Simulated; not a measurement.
**Nudged elastic band run: Cl2H6NPSi**

Input:

```yaml
crystal:
  periodic: [false, false, false]
  atoms:
    - { symbol: Si, position_ang: [-0.215105, 0.335968, -0.138451] }
    - { symbol: H, position_ang: [-0.452241, 0.461557, 1.330513] }
    - { symbol: Cl, position_ang: [1.83583, 0.435027, -0.417356] }
    - { symbol: Cl, position_ang: [-1.022718, 1.914174, -1.166463] }
    - { symbol: "N", position_ang: [-0.954715, -1.077098, -0.731569] }
    - { symbol: H, position_ang: [-0.809296, -1.96125, -0.231878] }
    - { symbol: H, position_ang: [-1.10761, -1.207144, -1.736179] }
    - { symbol: P, position_ang: [1.955437, -2.529159, 1.205423] }
    - { symbol: H, position_ang: [1.284529, -3.723027, 1.672634] }
    - { symbol: H, position_ang: [1.24671, -2.554519, -0.051519] }
    - { symbol: H, position_ang: [0.952377, -1.678831, 1.806143] }
basis:
  gaussian: { orbitals: def2-SVP }
hamiltonian:
  xc: lda
neb:
  order_check: false
  images: 5
  f_tol: 0.05
  max_iterations: 60
  final_atoms:
    - { symbol: Si, position_ang: [0.4152108, -0.59026173, -0.53111573] }
    - { symbol: H, position_ang: [-0.03795437, -0.00860984, 2.71929427] }
    - { symbol: Cl, position_ang: [1.81135979, 0.1680708, -1.86122541] }
    - { symbol: Cl, position_ang: [-0.47941946, 1.04344913, 0.35534561] }
    - { symbol: "N", position_ang: [-0.86353447, -1.45537028, -1.25412395] }
    - { symbol: H, position_ang: [-0.69206073, -2.36988228, -1.6830357] }
    - { symbol: H, position_ang: [-1.61910013, -0.93956756, -1.71879024] }
    - { symbol: P, position_ang: [1.60430968, -1.77314909, 0.94776529] }
    - { symbol: H, position_ang: [0.4459154, -2.55075074, 1.31786583] }
    - { symbol: H, position_ang: [1.963203, -2.6920412, -0.11016084] }
    - { symbol: H, position_ang: [0.1652685, -0.41618921, 3.35947888] }
  initial_path:
    images:
      - { positions_ang: [[-0.215105, 0.335968, -0.138451], [-0.452241, 0.461557, 1.330513], [1.83583, 0.435027, -0.417356], [-1.022718, 1.914174, -1.166463], [-0.954715, -1.077098, -0.731569], [-0.809296, -1.96125, -0.231878], [-1.10761, -1.207144, -1.736179], [1.955437, -2.529159, 1.205423], [1.284529, -3.723027, 1.672634], [1.24671, -2.554519, -0.051519], [0.952377, -1.678831, 1.806143]] }
      - { positions_ang: [[-0.13574617, 0.22481876, -0.09842827], [-0.30948426, 0.31569863, 1.48396903], [1.90687236, 0.27604198, -0.50319697], [-0.9916845, 1.85938507, -1.03544641], [-0.91820109, -1.20941306, -0.69762559], [-1.00909512, -1.99836011, -0.14141349], [-1.00098559, -1.38347169, -1.7091722], [1.72381731, -2.3449649, 1.07678928], [1.00515979, -3.5263943, 1.34614562], [1.64718052, -2.4194545, -0.01419255], [0.79536474, -1.37818789, 1.83386953]] }
      - { positions_ang: [[-0.05638734, 0.11366952, -0.05840554], [-0.16672752, 0.16984025, 1.63742506], [1.97791473, 0.11705696, -0.58903795], [-0.960651, 1.80459614, -0.90442981], [-0.88168718, -1.34172812, -0.66368218], [-1.20889424, -2.03547022, -0.05094897], [-0.89436118, -1.55979938, -1.68216539], [1.49219762, -2.16077079, 0.94815557], [0.72579058, -3.3297616, 1.01965725], [2.04765104, -2.28438999, 0.02313391], [0.63835248, -1.07754478, 1.86159607]] }
      - { positions_ang: [[0.02297149, 0.00252028, -0.01838281], [-0.02397078, 0.02398188, 1.79088108], [2.04895709, -0.04192805, -0.67487892], [-0.9296175, 1.74980721, -0.77341322], [-0.84517327, -1.47404317, -0.62973877], [-1.40869335, -2.07258033, 0.03951554], [-0.78773676, -1.73612708, -1.65515859], [1.26057794, -1.97657669, 0.81952185], [0.44642137, -3.13312889, 0.69316887], [2.44812156, -2.14932549, 0.06046036], [0.48134022, -0.77690167, 1.8893226]] }
      - { positions_ang: [[0.15371793, -0.19507373, -0.18929378], [-0.02863197, 0.01311797, 2.10035215], [1.96975799, 0.02807156, -1.07032775], [-0.77955149, 1.51435452, -0.39716028], [-0.85129367, -1.46781888, -0.83786716], [-1.16981581, -2.17168098, -0.53466821], [-1.06485789, -1.47060724, -1.67636914], [1.37515518, -1.90876749, 0.86226966], [0.44625272, -2.93900284, 0.90140119], [2.28648204, -2.33023073, 0.00358663], [0.37598298, -0.65666419, 2.3793747]] }
      - { positions_ang: [[0.28446436, -0.39266773, -0.36020476], [-0.03329317, 0.00225407, 2.40982321], [1.89055889, 0.09807118, -1.46577658], [-0.62948548, 1.27890182, -0.02090733], [-0.85741407, -1.46159458, -1.04599556], [-0.93093827, -2.27078163, -1.10885196], [-1.34197901, -1.2050874, -1.69757969], [1.48973243, -1.84095829, 0.90501747], [0.44608406, -2.74487679, 1.10963351], [2.12484252, -2.51113596, -0.05328711], [0.27062574, -0.5364267, 2.86942679]] }
      - { positions_ang: [[0.4152108, -0.59026173, -0.53111573], [-0.03795437, -0.00860984, 2.71929427], [1.81135979, 0.1680708, -1.86122541], [-0.47941946, 1.04344913, 0.35534561], [-0.86353447, -1.45537028, -1.25412395], [-0.69206073, -2.36988228, -1.6830357], [-1.61910013, -0.93956756, -1.71879024], [1.60430968, -1.77314909, 0.94776529], [0.4459154, -2.55075074, 1.31786583], [1.963203, -2.6920412, -0.11016084], [0.1652685, -0.41618921, 3.35947888]] }
```

Command:

```bash
$ dft run input.yaml --threads 4 --pin off --max-ram 5120MiB --backend cpu --events-out ev --progress --plain --runs-dir out
```

Output, in part (warnings, iteration lines, the closing report on the highest movable image, with atoms numbered from 0):

```
NEB end point (image 0): max|allowed force component| = 2.132e-2 eV/Å (the criterion of neb.relax_end_points is 1.000e-2)
NEB end point (image 6): max|allowed force component| = 1.861e-2 eV/Å (the criterion of neb.relax_end_points is 1.000e-2)
NEB iter   1: max|band force component| = 1.828e1 eV/Å  barrier→ = 5.1318 eV  barrier← = 5.1256 eV  Δτ_max = 0.2000 Å  (219 SCF iters)
NEB iter   2: max|band force component| = 7.000e0 eV/Å  barrier→ = 3.8611 eV  barrier← = 3.8549 eV  Δτ_max = 0.2000 Å  (169 SCF iters)
NEB iter   3: max|band force component| = 3.415e0 eV/Å  barrier→ = 2.7853 eV  barrier← = 2.7791 eV  Δτ_max = 0.1944 Å  (155 SCF iters)
NEB iter   4: max|band force component| = 1.186e0 eV/Å  barrier→ = 2.2831 eV  barrier← = 2.2769 eV  Δτ_max = 0.1934 Å  (151 SCF iters)
NEB iter   5: max|band force component| = 6.867e-1 eV/Å  barrier→ = 2.1508 eV  barrier← = 2.1447 eV  Δτ_max = 0.1976 Å  (146 SCF iters)
NEB iter   6: max|band force component| = 5.804e-1 eV/Å  barrier→ = 2.0267 eV  barrier← = 2.0205 eV  Δτ_max = 0.1956 Å  (144 SCF iters)
NEB iter   7: max|band force component| = 5.578e-1 eV/Å  barrier→ = 1.9912 eV  barrier← = 1.9850 eV  Δτ_max = 0.1997 Å  (140 SCF iters)
NEB iter   8: max|band force component| = 8.108e-1 eV/Å  barrier→ = 2.1302 eV  barrier← = 2.1240 eV  CI = image 3  Δτ_max = 0.2000 Å  (138 SCF iters)
NEB iter   9: max|band force component| = 5.431e-1 eV/Å  barrier→ = 2.2342 eV  barrier← = 2.2280 eV  CI = image 3  Δτ_max = 0.1982 Å  (143 SCF iters)
NEB iter  10: max|band force component| = 4.867e-1 eV/Å  barrier→ = 2.0862 eV  barrier← = 2.0800 eV  CI = image 3  Δτ_max = 0.1004 Å  (148 SCF iters)
NEB iter  11: max|band force component| = 4.808e-1 eV/Å  barrier→ = 2.0465 eV  barrier← = 2.0403 eV  CI = image 3  Δτ_max = 0.0992 Å  (141 SCF iters)
NEB iter  12: max|band force component| = 3.089e-1 eV/Å  barrier→ = 2.0136 eV  barrier← = 2.0074 eV  CI = image 3  Δτ_max = 0.1017 Å  (143 SCF iters)
NEB iter  13: max|band force component| = 2.276e-1 eV/Å  barrier→ = 1.9943 eV  barrier← = 1.9881 eV  CI = image 3  Δτ_max = 0.1277 Å  (143 SCF iters)
NEB iter  14: max|band force component| = 1.681e-1 eV/Å  barrier→ = 1.9824 eV  barrier← = 1.9763 eV  CI = image 3  Δτ_max = 0.1259 Å  (140 SCF iters)
NEB iter  15: max|band force component| = 1.729e-1 eV/Å  barrier→ = 1.9712 eV  barrier← = 1.9650 eV  CI = image 3  Δτ_max = 0.0635 Å  (139 SCF iters)
NEB iter  16: max|band force component| = 1.600e-1 eV/Å  barrier→ = 1.9642 eV  barrier← = 1.9580 eV  CI = image 3  Δτ_max = 0.0632 Å  (138 SCF iters)
NEB iter  17: max|band force component| = 1.104e-1 eV/Å  barrier→ = 1.9606 eV  barrier← = 1.9544 eV  CI = image 3  Δτ_max = 0.0631 Å  (138 SCF iters)
NEB iter  18: max|band force component| = 6.269e-2 eV/Å  barrier→ = 1.9583 eV  barrier← = 1.9522 eV  CI = image 3  Δτ_max = 0.0463 Å  (142 SCF iters)
NEB iter  19: max|band force component| = 4.957e-2 eV/Å  barrier→ = 1.9575 eV  barrier← = 1.9514 eV  CI = image 3  Δτ_max = 0.0000 Å  (288 SCF iters)
Total energy: -43625.65375383 eV, -1603.2132049232 hartree
Atom 0 at     0.216163    -0.304810    -0.041683 Å, force    -0.030981    -0.005413    -0.019486 eV/Å
Atom 1 at    -0.054800     0.267247     1.536892 Å, force    -0.006377     0.001042     0.010454 eV/Å
Atom 2 at     2.092446     0.386601    -0.563277 Å, force     0.002557    -0.005540    -0.001004 eV/Å
Atom 3 at    -0.927720     1.390464    -0.568911 Å, force     0.004569    -0.012974     0.007620 eV/Å
Atom 4 at    -0.775770    -1.458080    -0.783480 Å, force     0.051260     0.027746     0.026896 eV/Å
Atom 5 at    -0.561943    -2.458519    -0.778275 Å, force    -0.024475     0.008935    -0.013175 eV/Å
Atom 6 at    -1.563686    -1.146340    -1.362416 Å, force     0.010591    -0.020378     0.005996 eV/Å
Atom 7 at     1.458731    -2.135980     1.285578 Å, force     0.004515     0.023073     0.001325 eV/Å
Atom 8 at     0.367134    -3.076982     1.242231 Å, force    -0.013668    -0.019282    -0.002575 eV/Å
Atom 9 at     1.973655    -2.466058    -0.014119 Å, force     0.002847    -0.012279    -0.011438 eV/Å
Atom 10 at     0.488988    -0.581844     1.588757 Å, force    -0.000838     0.015070    -0.004614 eV/Å
Dipole moment:    -0.332674    -0.440190    -0.094564 e Å
```

The forces met the threshold. Beside the main top the profile has a ripple of under 15 meV (maxima at images 1, 3), which may be a very shallow well or noise. Neighbouring images differ by up to 2.0 eV, so the band resolves the path poorly. A vibrational analysis at the climbing image gives one clearly imaginary mode, 961i cm⁻¹: a first-order saddle point. The orbitals stay closed-shell, which can raise the energy where a bond breaks towards radicals; this wasn't checked here.

Final band (atoms are numbered from 1 in the order of the input):

```
image  path coordinate (Å)  energy (kJ/mol)  Si1–H2 (Å)  P8–H11 (Å)  Si1–P8 (Å)
    0                 0.00              0.0        1.49        1.45        3.84
    1                 1.81              1.4        1.49        1.44        4.34
    2                 3.61              0.4        1.49        1.44        3.80
    3                 5.41            188.9        1.70        1.86        2.58
    4                 6.49             78.2        2.39        2.28        2.30
    5                 7.57             15.7        2.92        2.52        2.25
    6                 8.65              0.6        3.33        3.12        2.24
```

The run took 95 s on 4 threads of Intel(R) Xeon(R) Platinum 8259CL CPU @ 2.50GHz (Skylake/Cascade Lake), with other jobs on the host, peak memory 0.2 GiB.
